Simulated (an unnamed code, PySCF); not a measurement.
Reaction (SMILES): FN(F)F + 3 [H][H] (H2) -> 3 F (HF) + N (NH3)
Geometries: B3LYP-D3(BJ)/def2-TZVP minima from the unnamed code. Frequencies are from the unnamed code or PySCF.

Quantity: energy of full hydrogenation (enthalpy at 298 K, with B3LYP-D3(BJ) rigid-rotor harmonic-oscillator terms), in kJ/mol. Cores are frozen in the correlated levels unless marked. Spin-orbit coupling is left out. No relativistic terms. CBS(X,Y): correlation extrapolated as X^-3; Hartree-Fock from the larger set. [CCSD(T)-MP2]/basis is that difference in the basis named.

```json
[
 {"level": "HF/cc-pVQZ", "program": "unnamed code", "energy of full hydrogenation (kJ/mol)": "-788.9", "minus last row": "-54.9"},
 {"level": "MN15-D3(BJ)/def2-TZVPD", "program": "PySCF + dftd3", "energy of full hydrogenation (kJ/mol)": "-688.2", "minus last row": "45.8"},
 {"level": "HSE06-D3(BJ)/def2-TZVPD", "program": "unnamed code + dftd3", "energy of full hydrogenation (kJ/mol)": "-698.8", "minus last row": "35.2"},
 {"level": "HSE06-D4/def2-TZVPD", "program": "unnamed code + dftd4", "energy of full hydrogenation (kJ/mol)": "-697.5", "minus last row": "36.5"},
 {"level": "MP2/aug-cc-pVTZ", "program": "unnamed code", "energy of full hydrogenation (kJ/mol)": "-767.7", "minus last row": "-33.7"},
 {"level": "MP2/cc-pVTZ", "program": "unnamed code", "energy of full hydrogenation (kJ/mol)": "-746.5", "minus last row": "-12.5"},
 {"level": "SCS-MP2/aug-cc-pVDZ", "program": "unnamed code", "energy of full hydrogenation (kJ/mol)": "-757.8", "minus last row": "-23.8"},
 {"level": "CCSD(T)/cc-pVDZ", "program": "unnamed code", "energy of full hydrogenation (kJ/mol)": "-666.8", "minus last row": "67.2"},
 {"level": "RI-MP2/CBS(cc-pVTZ,cc-pVQZ)+[CCSD(T)-MP2]/cc-pVTZ", "program": "unnamed code", "energy of full hydrogenation (kJ/mol)": "-737.6", "minus last row": "-3.6"},
 {"level": "CCSD(T)/CBS(cc-pVTZ,cc-pVQZ)", "program": "unnamed code", "energy of full hydrogenation (kJ/mol)": "-734.0", "minus last row": "0.0"}
]
```
